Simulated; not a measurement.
CAuO, charge +2, quartet, at a GFN2-xTB geometry of the parent state (such geometries of metal compounds can be far from the true shape) (the multiplicity is a formal guess) (core potentials on Au).

Here is a job for the program.
Input:
```yaml
crystal:
  periodic: [false, false, false]
  atoms:
    - {symbol: Au, position_ang: [-0.00000000, -0.00000000, -0.37575670]}
    - {symbol: O, position_ang: [0.00000000, 0.00000000, 2.59477289]}
    - {symbol: C, position_ang: [0.00000000, 0.00000000, 1.48776598]}
basis:
  gaussian:
    orbitals: def2-SV_P_.json
hamiltonian:
  xc: b3lyp
total_charge: 2
magnetization: {spin_polarized: true, initial_magnetization: 3}
```
The basis file holds def2-SV(P) in the JSON format of the Basis Set Exchange.

Q: Predict the <S^2> from B3LYP/def2-SV(P).

A: 3.755

Q: Predict the total energy from B3LYP/def2-SV(P).

A: -247.787286 Ha

Q: Estimate the number of basis functions that B3LYP/def2-SV(P) returns for this input.

A: 53

Q: Roughly what does it cost on one core?

A: about 16 core-seconds (a rough figure).
